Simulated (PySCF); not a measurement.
**Spinor energies of Rf⁵⁹⁺ (rutherfordium, charge +59)**

Start: [Kr] 4d9; 4d3/2 filled at m_j = -3/2, -1/2, +1/2, +3/2; 4d5/2 filled at m_j = -3/2, -1/2, +1/2, +3/2, +5/2. Calculated with PySCF 2.14 in an even-tempered Gaussian basis (16 s from 10 bohr⁻², ratio 2.8; 14 p from 13 bohr⁻², ratio 2.8; 9 d from 13 bohr⁻², ratio 2.8; 3 f from 56 bohr⁻², ratio 3): generalised Hartree-Fock with the X2C-1e Hamiltonian and a Gaussian nucleus; one run each with spin-orbit coupling (SO) switched off, then screened by Boettger's factors.

```json
{"spinor shell": "1s1/2", "electrons": "2", "ε, spin-free (eV)": "-161188.6", "ε, screened SO (eV)": "-161008.6", "weight of nominal j (screened SO)": "1.000", "rms radius, screened SO (bohr)": "0.0125"}
{"spinor shell": "2s1/2", "electrons": "2", "ε, spin-free (eV)": "-34467.6", "ε, screened SO (eV)": "-34409.7", "weight of nominal j (screened SO)": "1.000", "rms radius, screened SO (bohr)": "0.0508"}
{"spinor shell": "2p1/2", "electrons": "2", "ε, spin-free (eV)": "-27968.1", "ε, screened SO (eV)": "-33416.0", "weight of nominal j (screened SO)": "1.000", "rms radius, screened SO (bohr)": "0.0420"}
{"spinor shell": "2p3/2", "electrons": "4", "ε, spin-free (eV)": "-27968.1", "ε, screened SO (eV)": "-26239.7", "weight of nominal j (screened SO)": "1.000", "rms radius, screened SO (bohr)": "0.0532"}
{"spinor shell": "3s1/2", "electrons": "2", "ε, spin-free (eV)": "-11460.7", "ε, screened SO (eV)": "-11441.4", "weight of nominal j (screened SO)": "1.000", "rms radius, screened SO (bohr)": "0.130"}
{"spinor shell": "3p1/2", "electrons": "2", "ε, spin-free (eV)": "-9670.2", "ε, screened SO (eV)": "-10990.8", "weight of nominal j (screened SO)": "1.000", "rms radius, screened SO (bohr)": "0.122"}
{"spinor shell": "3p3/2", "electrons": "4", "ε, spin-free (eV)": "-9670.2", "ε, screened SO (eV)": "-9231.5", "weight of nominal j (screened SO)": "1.000", "rms radius, screened SO (bohr)": "0.144"}
{"spinor shell": "3d3/2", "electrons": "4", "ε, spin-free (eV)": "-8376.0", "ε, screened SO (eV)": "-8568.8", "weight of nominal j (screened SO)": "1.000", "rms radius, screened SO (bohr)": "0.123"}
{"spinor shell": "3d5/2", "electrons": "6", "ε, spin-free (eV)": "-8376.0", "ε, screened SO (eV)": "-8237.1", "weight of nominal j (screened SO)": "1.000", "rms radius, screened SO (bohr)": "0.128"}
{"spinor shell": "4s1/2", "electrons": "2", "ε, spin-free (eV)": "-5141.0", "ε, screened SO (eV)": "-5134.3", "weight of nominal j (screened SO)": "1.000", "rms radius, screened SO (bohr)": "0.268"}
{"spinor shell": "4p1/2", "electrons": "2", "ε, spin-free (eV)": "-4492.1", "ε, screened SO (eV)": "-4931.3", "weight of nominal j (screened SO)": "1.000", "rms radius, screened SO (bohr)": "0.264"}
{"spinor shell": "4p3/2", "electrons": "4", "ε, spin-free (eV)": "-4492.1", "ε, screened SO (eV)": "-4343.2", "weight of nominal j (screened SO)": "1.000", "rms radius, screened SO (bohr)": "0.303"}
{"spinor shell": "4d3/2", "electrons": "4", "ε, spin-free (eV)": "-3988.0", "ε, screened SO (eV)": "-4051.6", "weight of nominal j (screened SO)": "0.999", "rms radius, screened SO (bohr)": "0.284"}
{"spinor shell": "4d5/2", "electrons": "5", "ε, spin-free (eV)": "-3988.0", "ε, screened SO (eV)": "-3941.6", "weight of nominal j (screened SO)": "1.000", "rms radius, screened SO (bohr)": "0.294"}
```

```json
{"quantity": "E (hartree)", "spin-free": "-35776.03176", "screened SO": "-35984.27059"}
{"quantity": "M_J", "spin-free": "5/2", "screened SO": "5/2"}
{"quantity": "⟨J²⟩", "spin-free": "8.750", "screened SO": "8.750"}
{"quantity": "⟨L²⟩", "spin-free": "6.000", "screened SO": "6.430"}
{"quantity": "⟨S²⟩", "spin-free": "0.750", "screened SO": "1.181"}
```

Each row is a mean over spinors that exchange with the open shell spreads, by up to 21.723 eV (4p3/2).

Breit and QED terms are absent; they matter most for the inner s and p1/2 levels.

Densities and radii are taken from the X2C orbitals without a picture-change correction, which distorts them close to the nucleus.

Without spin-orbit coupling the j labels of p, d and f shells carry no meaning; the spin-free column gives the mean over the occupied spinors of each nl shell.

Two timed runs behind this took 8.8 s of wall time each, on one thread of Arm Neoverse V1. The hosts were shared, so the times are rough. Work shared with other runs, such as the integrals, isn't counted.
